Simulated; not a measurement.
Values are calculated unless marked as measured or tabulated.
Polarisability of the barium ion Ba8+, [Kr] 4d10 5s2, at imaginary frequency. Level of theory: non-relativistic Kohn-Sham, LDA (Slater exchange, Perdew-Wang correlation), spin-polarised, spherical densities, point nucleus; relativity is left out, which matters for an element this heavy (a radial shooting solver on a logarithmic mesh with Libxc functionals). Response by self-consistent Sternheimer equations with the Hartree and adiabatic LDA kernel.

| w (hartree) | alpha1(iw) (bohr^3) | alpha2(iw) (bohr^5) |
|---|---|---|
| 0.00266 | 3.582 | 4.619 |
| 0.0143 | 3.580 | 4.619 |
| 0.0360 | 3.574 | 4.617 |
| 0.0697 | 3.552 | 4.611 |
| 0.118 | 3.498 | 4.594 |
| 0.186 | 3.384 | 4.558 |
| 0.280 | 3.167 | 4.482 |
| 0.413 | 2.808 | 4.332 |
| 0.605 | 2.305 | 4.048 |
| 0.892 | 1.733 | 3.548 |
| 1.35 | 1.215 | 2.775 |
| 2.12 | 0.8146 | 1.828 |
| 3.59 | 0.4987 | 0.9776 |
| 6.94 | 0.2287 | 0.4052 |
| 17.5 | 0.05873 | 0.09425 |

Static values: alpha1 = 3.582 bohr^3 (0.5307 angstrom^3; uncoupled 6.543), alpha2 = 4.619 bohr^5, alpha3 = 12.77 bohr^7. C6 = 9.376, C8 = 79.10, triple-dipole C9 = 22.23 atomic units. One-pole (London) frequency 4 C6 / (3 alpha1^2) = 0.975 hartree, against 4.439 for minus the highest occupied eigenvalue. The dipole shielding factor is 0.857, as the force sum rule N/Z = 0.857 demands.

Cost: the run behind this took 1.2 s of wall time on one thread (processor not recorded).
